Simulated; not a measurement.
Problem. Spin polarisation of the 4f1 shell in neutral cerium. Start: [Xe] 4f(up 0.5, down 0.5) 5d(up 0.5, down 0.5) 6s2; electrons of 4f are moved from spin down to spin up, other shells keep equal spins. All-electron calculation, non-relativistic Kohn-Sham, PBEsol, spin-polarised, spherical densities, point nucleus. Program: a radial shooting solver on a logarithmic mesh with Libxc functionals. Estimate the energy gained and the exchange splitting at a moment of 1 Bohr magnetons.

Solution. At moment 1 the spin-polarisation energy is -0.179 eV and the 4f exchange splitting 0.716 eV, that is 0.716 eV per Bohr magneton; E = -I m^2/4 would give I = 0.716 eV.

Cost: two timed runs behind this needed 0.23 s of wall time each, on one thread (processor not recorded).
